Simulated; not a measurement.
Results of a calculation; reference values are marked as such.
Po X, configuration [Xe] 4f14 5d7. Level of theory: Dirac Kohn-Sham, PBE, spin-unpolarised, spherical densities, point nucleus; open shells are shared between the two j in proportion to 2j + 1 (a radial shooting solver on a logarithmic mesh with Libxc functionals).

Radial electron density D(r) = 4 pi r^2 rho(r):

| r (bohr) | D(r) (e/bohr) |
|---|---|
| 0.000784 | 10.22 |
| 0.0009054 | 12.57 |
| 0.001037 | 15.23 |
| 0.001188 | 18.41 |
| 0.001362 | 22.16 |
| 0.00156 | 26.56 |
| 0.001802 | 32.01 |
| 0.002064 | 37.95 |
| 0.002365 | 44.71 |
| 0.002709 | 52.29 |
| 0.003104 | 60.64 |
| 0.003556 | 69.65 |
| 0.004107 | 79.71 |
| 0.004705 | 89.38 |
| 0.00539 | 98.82 |
| 0.006176 | 107.5 |
| 0.007075 | 115.0 |
| 0.008171 | 120.9 |
| 0.009362 | 124.1 |
| 0.01073 | 124.7 |
| 0.01229 | 122.8 |
| 0.01408 | 119.1 |
| 0.01626 | 114.4 |
| 0.01863 | 110.9 |
| 0.02134 | 110.1 |
| 0.02445 | 113.5 |
| 0.02801 | 121.5 |
| 0.03235 | 133.8 |
| 0.03706 | 146.3 |
| 0.04246 | 155.8 |
| 0.04865 | 158.7 |
| 0.05574 | 153.8 |
| 0.06386 | 143.0 |
| 0.07375 | 131.0 |
| 0.08449 | 126.0 |
| 0.0968 | 130.3 |
| 0.1109 | 141.1 |
| 0.1271 | 149.9 |
| 0.1467 | 146.8 |
| 0.1681 | 129.7 |
| 0.1926 | 106.6 |
| 0.2207 | 89.94 |
| 0.2528 | 87.52 |
| 0.292 | 96.23 |
| 0.3345 | 102.5 |
| 0.3832 | 96.90 |
| 0.4391 | 79.40 |
| 0.503 | 58.04 |
| 0.5809 | 40.53 |
| 0.6656 | 31.76 |
| 0.7625 | 27.79 |
| 0.8736 | 24.48 |
| 1.001 | 19.69 |
| 1.147 | 13.79 |
| 1.324 | 7.972 |
| 1.517 | 3.993 |
| 1.738 | 1.668 |
| 1.991 | 0.5696 |
| 2.282 | 0.1535 |
| 2.635 | 0.02822 |
| 3.019 | 0.004068 |
| 3.459 | 0.0004021 |

D(r) has 4 maxima, at r = 0.0103, 0.0479, 0.133, 0.340 bohr, and minima at 0.0205, 0.0852, 0.241 bohr, inside which lie 2.04, 11.03, 30.09 electrons.

Time and hardware: the calculation behind this took 0.23 s of wall time on one thread (processor not recorded).
